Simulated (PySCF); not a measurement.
## Excitation energy of At by level of theory

At [Xe] 4f14 5d10 6s2 6p5 (2P) → At [Xe] 4f14 5d10 6s1 6p6 (2S), as a difference of total energies. Calculation: PySCF 2.14, in aug-cc-pVQZ-DK3; scalar relativity by spin-free X2C-1e. Correlated levels: valence: [Xe] 4f14 5d10 frozen. The calculations carry no spin-orbit coupling.

| method | excitation energy (eV) |
| --- | --- |
| UHF | 14.696 |
| MP2 (valence) | 13.022 |
| SCS-MP2 (valence) | 12.809 |
| CCSD (valence) | 10.909 |
| CCSD(T) (valence) | 4.193 |

Q: How much does correlation contribute at CCSD(T) (valence)?

A: 4.193 − (14.696) = -10.503 eV, measured against UHF.

A first-order spin-orbit estimate (lowest level to lowest level, LS coupling) adds 0.847 eV.

The upper state lies above the first ionisation limit, where it may autoionise and the basis confines it.

The coupled-cluster amplitudes are large for the upper state (T1 above 0.03 or a double amplitude above 0.15), so a single reference is strained.
